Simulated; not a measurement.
`OBC(F)Cl` + H₂S → `OBC(F)S` + HCl  (substitution at a C–Cl bond)

Isolated molecules relaxed with PBE0-D4/def2-TZVP; ΔE leaves out vibrations. CCSD(T)/CBS is the MP2 limit (def2-TZVPP, def2-QZVPP) plus CCSD(T) − MP2 in def2-TZVPP, frozen cores. This one scheme is used for every species. Functionals use def2-TZVPP. B3LYP here is the variant with VWN-RPA as its local correlation; programs differ in this. One conformer a species, not always the lowest.

| level | ΔE (kcal/mol) | difference from CCSD(T)/CBS |
| --- | --- | --- |
| revPBE-D4 | -3.5 | 0.2 |
| B2PLYP | -3.0 | 0.7 |
| revPBE | -2.8 | 0.9 |
| r2SCAN | -3.1 | 0.6 |
| PBE0 | -3.3 | 0.4 |
| B3LYP | -2.6 | 1.1 |
| BHLYP | -2.7 | 1.0 |
| CCSD(T)/def2-TZVPP | -3.4 | 0.3 |
| MP2/def2-QZVPP | -4.0 | -0.3 |
| SCS-MP2/def2-QZVPP | -3.4 | 0.3 |
| CCSD(T)/CBS | -3.7 | 0 |

Largest T1 diagnostic among the species: 0.013.

In def2-TZVPP, CCSD(T) changes the Hartree–Fock value by −1.5 kcal/mol (the triples alone add −0.1 kcal/mol) and MP2 changes it by −2.0 kcal/mol. Leaving LDA and LC-ωPBE aside and taking each functional with its dispersion term where it has one, the values, not all of them listed here, spread over 0.7 kcal/mol, from PBE-QIDH to BLYP-D4. LDA lies −0.8 kcal/mol from PBE without D4.

CCSD(T)/CBS has its own doubt, a few kJ/mol and more with outer-core shells, so smaller differences from it don't rank the levels.

Wall times of runs on species here (2 to 9 atoms): revPBE-D4/def2-TZVPP single point (4 runs), 0.15 to 2.5 s each; PBE0-D4/def2-TZVPP single point (4 runs), 0.2 to 3.6 s each; PBE0-D4/def2-TZVP relaxation (4 runs), 0.6 to 39 s each; PBE0-D4/def2-TZVP vibrational analysis (4 runs), 1.5 s to 2.6 min each. They ran on 2 threads of Arm Neoverse V1 or Arm Neoverse V2 (where recorded). Some hosts were shared with other jobs. The program was a development build.
